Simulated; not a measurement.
Reactions of `CB(F)C=O`.

Program: an electronic-structure code. Geometries: PBE0-D4/def2-TZVP. ΔE: electronic, gas phase. CCSD(T)/CBS adds triple-zeta CCSD(T) − MP2 to the extrapolated MP2 energy (def2 sets, frozen cores). This one scheme is used for every species. Elements past krypton have def2 core potentials. For Ga, Se, Sn outer-core shells are correlated without core-valence functions, which leaves a few kJ/mol of doubt a bond. Scalar relativity is left out up to krypton. Each species was taken in one conformer, which may not be the lowest.

**Question.** Order these by ΔE at CCSD(T)/CBS, lowest first. (Best estimate.)
A. `CB(F)C=O` + H–F → `O=CB(F)F` + CH₄
B. `CB(F)C=O` + `N[SiH](O)[SnH3]` → `CB(N)F` + `O=C[SiH](O)[SnH3]`
C. `CB(F)C=O` + H₂Se → `CB(F)[SeH]` + `C=O`
D. `CB(F)C=O` + `FC#[C][AlH2]` → `C[B](F)[AlH2]` + `O=CC#CF`
E. `CB(F)C=O` → `OC1(F)BC1`
F. `CB(F)C=O` + `OB[SiH3]` → `CB(O)[SiH3]` + `O=CBF`
G. `CB(F)C=O` + `[CH3][Ga]([OH])[OH]` → `CB(C)C=O` + `[OH][Ga]([OH])[F]`
H. `CB(F)C=O` + `BNC` → `BN(C)B(C)F` + `C=O`

**Answer.** A (-1.50 eV), H (-1.08 eV), C (-0.87 eV), B (-0.60 eV), F (+0.01 eV), G (+0.57 eV), D (+1.22 eV), E (+3.32 eV).

Largest T1 diagnostic: 0.015, for `O=CC#CF`.

Wall times of runs on species here (2 to 14 atoms): PBE0-D4/def2-TZVP relaxation (22 runs), 0.76 s to 3.5 min each; PBE0-D4/def2-TZVP vibrational analysis (20 runs), 1.2 s to 4.7 min each. They ran on 2 to 4 threads of various AMD EPYC, Arm Neoverse and Intel Xeon processors (where recorded). Some hosts were shared, and the program was a development build.
